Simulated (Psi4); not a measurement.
The aim was a calculation of Cl3In, charge -1, doublet, at a GFN2-xTB geometry (such geometries of metal compounds can be far from the true shape) (a state made from the parent by changing its charge; the spin is typed, not shown lowest) (all electrons, no relativity) (a gas-phase anion, which may not be bound at this level) with Psi4 with HF/3-21G.

Input for Psi4:
```
memory 2 GB

molecule mol {
-1 2
In   -0.16244791   -0.74060166   -0.49462379
Cl    4.42595154    0.33072658   -0.35689528
Cl   -1.56951207   -1.24774134    3.97562256
Cl   -2.38820728    3.05169011   -2.19304693
}

set {
  basis 3-21g
  reference uhf
  scf_type pk
}

energy('scf')
print_variables()
```

Output, abridged:

```
   => Loading Basis Set <=

    Name: 3-21G
    Role: ORBITAL
    Keyword: BASIS

         ---------------------------------------------------------
                                   SCF
               by Justin Turney, Rob Parrish, Andy Simmonett
                          and Daniel G. A. Smith
                              UHF Reference
         ---------------------------------------------------------

  ==> Geometry <==

    Molecular point group: c1
    Full point group: C1

    Geometry (in Angstrom), charge = -1, multiplicity = 2:

       Center              X                  Y                   Z               Mass
    ------------   -----------------  -----------------  -----------------  -----------------
         IN          -0.152019140019    -0.693056804192    -0.462870130001   114.903878776000
         CL           4.436380309981     0.378271435808    -0.325141620001    34.968852682000
         CL          -1.559083300019    -1.200196484192     4.007376219999    34.968852682000
         CL          -2.377778510019     3.099234965808    -2.161293270001    34.968852682000

  Running in c1 symmetry.

  Rotational constants: A =      0.01437  B =      0.01437  C =      0.00843 [cm^-1]
  Rotational constants: A =    430.83025  B =    430.83025  C =    252.62722 [MHz]
  Nuclear repulsion =  341.198194270076840

  Charge       = -1
  Multiplicity = 2
  Electrons    = 101
  Nalpha       = 51
  Nbeta        = 50

  ==> Algorithm <==

  SCF Algorithm Type is PK.
  DIIS enabled.
  MOM disabled.
  Fractional occupation disabled.
  Guess Type is SAD.
  Energy threshold   = 1.00e-06
  Density threshold  = 1.00e-06
  Integral threshold = 1.00e-12

  ==> Primary Basis <==

  Basis Set: 3-21G
    Blend: 3-21G
    Number of shells: 34
    Number of basis functions: 72
    Number of Cartesian functions: 72
    Spherical Harmonics?: false
    Max angular momentum: 2

  ==> Integral Setup <==

  Using in-core PK algorithm.
   Calculation information:
      Number of atoms:                   4
      Number of AO shells:              34
      Number of primitives:             78
      Number of atomic orbitals:        72
      Number of basis functions:        72

      Integral cutoff                 1.00e-12
      Number of threads:                 1

  Performing in-core PK
  Using 6909012 doubles for integral storage.
  We computed 54958 shell quartets total.
  Whereas there are 177310 unique shell quartets.

  ==> DiskJK: Disk-Based J/K Matrices <==

[...]
   @UHF iter   7: -7087.01664362786869   -5.60469e-07   1.00116e-06 DIIS
   @UHF iter   8: -7087.01664364751468   -1.96460e-08   2.46562e-07 DIIS
  Energy and wave function converged.

  ==> Post-Iterations <==

   @Spin Contamination Metric:   8.288438391E-03
   @S^2 Expected:                7.500000000E-01
   @S^2 Observed:                7.582884384E-01
   @S   Expected:                5.000000000E-01
   @S   Observed:                5.000000000E-01

    Orbital Energies [Eh]
    ---------------------

    Alpha Occupied:

[...]
    Alpha Virtual:

[...]
    Beta Occupied:

[...]
    Beta Virtual:

[...]
      72A    199.620429

    Final Occupation by Irrep:
              A
    DOCC [    50 ]
    SOCC [     1 ]
    NA   [    51 ]
    NB   [    50 ]

  @UHF Final Energy: -7087.01664364751468

   => Energetics <=

    Nuclear Repulsion Energy =            341.1981942700768400
    One-Electron Energy =              -10484.6366134175041225
    Two-Electron Energy =                3056.4217754999126555
    Total Energy =                      -7087.0166436475146838

  UHF NO Occupations:
  HONO-2 :   49  A 1.9980398
  HONO-1 :   50  A 1.9980393
  HONO-0 :   51  A 1.0000000
  LUNO+0 :   52  A 0.0019607
  LUNO+1 :   53  A 0.0019602
  LUNO+2 :   54  A 0.0000429
  LUNO+3 :   55  A 0.0000429

Computation Completed

Properties will be evaluated at   0.000000,   0.000000,   0.000000 [a0]

Properties computed using the SCF density matrix

 Multipole Moments:

 ------------------------------------------------------------------------------------
     Multipole            Electronic (a.u.)      Nuclear  (a.u.)        Total (a.u.)
 ------------------------------------------------------------------------------------

 L = 1.  Multiply by 2.5417464519 to convert [e a0] to [Debye]
 Dipole X            :         -2.7897400            1.9707512           -0.8189887
 Dipole Y            :        -12.7121232            8.9846749           -3.7274483
 Dipole Z            :         -8.4905547            6.0005725           -2.4899822
 Magnitude           :                                                    4.5568218

 ------------------------------------------------------------------------------------

  Variable Map:
  ----------------------------------------------------------------------------
[...]
  Array Variable Map:
  ----------------------------------------------------------------------------
[...]
[...]
```

### Question
Find the mistake and give the fix.

### Answer
Coordinates in bohr were typed where the program reads ångström. The run ends without an error, but with the wrong result: -7087.01664 Eh against -7087.28077 Eh for the correct input (165.7 kcal/mol). Signs: nuclear repulsion 341.20 Eh in place of 644.77 Eh; <S^2> 0.76 in place of 0.75. Mend: convert the coordinates to ångström or declare the unit.
```diff
 -1 2
-In   -0.16244791   -0.74060166   -0.49462379
-Cl    4.42595154    0.33072658   -0.35689528
-Cl   -1.56951207   -1.24774134    3.97562256
-Cl   -2.38820728    3.05169011   -2.19304693
+In   -0.085964   -0.391910   -0.261744
+Cl    2.342113    0.175013   -0.188861
+Cl   -0.830550   -0.660276    2.103809
+Cl   -1.263785    1.614885   -1.160510
 }
```
